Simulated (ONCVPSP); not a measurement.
## How hard is this Sb ONCV potential?

antimony (Sb), optimised norm-conserving Vanderbilt (ONCV), made with ONCVPSP 4.0.1 (LDA (Perdew-Wang 92), scalar-relativistic). Core [Ar] 3d10, reference 4s2 4p6 4d10 5s2 5p2.75 (charge +0.25). Waves: 4s+5s: rc 1.10 bohr, ncon 3, nbas 8, qcut 10.7 1/bohr, 2 projectors; 4p+5p: rc 1.55 bohr, ncon 4, nbas 7, qcut 10.4 1/bohr, 2 projectors; 4d: rc 1.10 bohr, ncon 4, nbas 9, qcut 17 1/bohr, local. Local part: the d channel. Core correction: Teter function, fcfact 3, rcfact 1.08.

Problem. For each optimised wave give the share of its norm inside rc, the residual kinetic energy above qcut (Ha) and the cutoffs (Ha) for errors of 10, 1, 0.1 and 0.01 mHa per electron.

Solution.

| wave | norm inside rc | residual KE | 10 mHa | 1 mHa | 0.1 mHa | 0.01 mHa |
| --- | --- | --- | --- | --- | --- | --- |
| 4s | 0.876 | 9.5e-06 | 36.5 | 44.4 | 50.7 | 58.5 |
| 5s | 0.054 | 5.5e-06 | 31.6 | 41.6 | 49.2 | 55.4 |
| 4p | 0.976 | 3.5e-08 | 22.1 | 28.4 | 33.7 | 38.7 |
| 5p | 0.078 | 2.7e-08 | 16.3 | 22.0 | 26.7 | 30.7 |
| 4d | 0.626 | 5.6e-09 | 41.4 | 55.1 | 70.0 | 87.0 |

The occupied waves need 55 Ha and 70 Ha for 1 and 0.1 mHa.

The ONCVPSP run behind this took 4.6 s (wall time) on one thread (processor not recorded).
